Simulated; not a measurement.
Gas-phase electronic energies from the program, PBE0-D4/def2-TZVP geometries. CBS: MP2 limit from def2 TZ/QZ plus the TZ coupled-cluster correction, frozen cores. DFT in def2-TZVPP. def2 core potentials past Kr. For I outer-core shells are correlated without core-valence functions, which leaves a few kJ/mol of doubt a bond. Each species was taken in one conformer, which may not be the lowest.

`BO/C=N\[SiH3]` + `IC1CO1` → `[SiH3][C@H]1O[C@@H]1I` + `BOC=N`  (formal exchange of groups at the Si–N bond)

`BO/C=N\[SiH3]`:

Cartesian coordinates in Å:
```
B -1.216 -0.686 -1.876
O -0.609 -0.184 -0.770
C 0.562 -0.727 -0.288
N 1.152 -0.308 0.721
Si 0.636 1.028 1.721
H -0.727 -1.620 -2.447
H -2.225 -0.154 -2.222
H 0.912 -1.569 -0.894
H -0.704 0.763 2.307
H 1.624 1.171 2.815
H 0.595 2.288 0.934
```

`IC1CO1`:

```xyz
7

I    -1.577    1.621    0.869
C    -0.426   -0.121    0.471
C     0.549   -0.131   -0.606
O     0.924   -0.086    0.773
H    -0.975   -1.007    0.771
H     0.725    0.786   -1.161
H     0.781   -1.061   -1.116
```

`[SiH3][C@H]1O[C@@H]1I`:

```xyz
10

Si   -0.837    0.659    1.115
C    -0.197    0.100   -0.562
O     1.087    0.647   -0.963
C     1.018   -0.703   -0.690
I     1.250   -2.051   -2.317
H    -1.295    2.068    1.034
H     0.269    0.535    2.098
H    -1.975   -0.211    1.509
H    -0.896    0.018   -1.393
H     1.576   -1.063    0.169
```

`BOC=N`:

Cartesian coordinates in Å:
```
B -0.274 -0.111 -1.465
O 0.724 -0.002 -0.545
C 0.506 -0.017 0.793
N -0.475 0.565 1.308
H -1.376 -0.414 -1.122
H 0.050 0.068 -2.599
H 1.306 -0.551 1.310
H -0.461 0.461 2.319
```

Q: Is it downhill or uphill in electronic energy at CCSD(T)/CBS, and by how much? (Estimate.)

A: the program gave: Uphill: ΔE = +53.6 kJ/mol.

Q: What do these levels give: PBE-D4, r2SCAN-D4, PBE0-D4, PBE, PBE0, HF/def2-TZVPP, MP2/def2-TZVPP, SCS-MP2/def2-TZVPP, CCSD/def2-TZVPP, HF/def2-QZVPP, MP2/def2-QZVPP, SCS-MP2/def2-QZVPP? (Estimate.)

A: the program gave: PBE-D4 50.6, r2SCAN-D4 57.1, PBE0-D4 53.2, PBE 51.3, PBE0 53.9, HF/def2-TZVPP 66.8, MP2/def2-TZVPP 57.2, SCS-MP2/def2-TZVPP 58.3, CCSD/def2-TZVPP 55.4, HF/def2-QZVPP 67.2, MP2/def2-QZVPP 57.1, SCS-MP2/def2-QZVPP 58.1 kJ/mol.

Largest T1 diagnostic among the species: 0.015.

In def2-TZVPP, CCSD(T) changes the Hartree–Fock value by −12.8 kJ/mol (the triples alone add −1.3 kJ/mol) and MP2 changes it by −9.6 kJ/mol.

Wall times of runs on species here (7 to 11 atoms): PBE-D4/def2-TZVPP single point (4 runs), 1.9 to 2.9 s each; PBE0-D4/def2-TZVPP single point (4 runs), 2 to 3.6 s each; r2SCAN-D4/def2-TZVPP single point (4 runs), 3.5 to 6 s each; PBE0-D4/def2-TZVP relaxation (4 runs), 19 to 32 s each; CCSD(T)/def2-TZVPP single point (4 runs), 41 s to 4.6 min each; PBE0-D4/def2-TZVP vibrational analysis (3 runs), 77 s to 2 min each. They ran on 2 to 4 threads of Arm Neoverse V1 or Arm Neoverse V2. The hosts were shared, and the program was a development build.
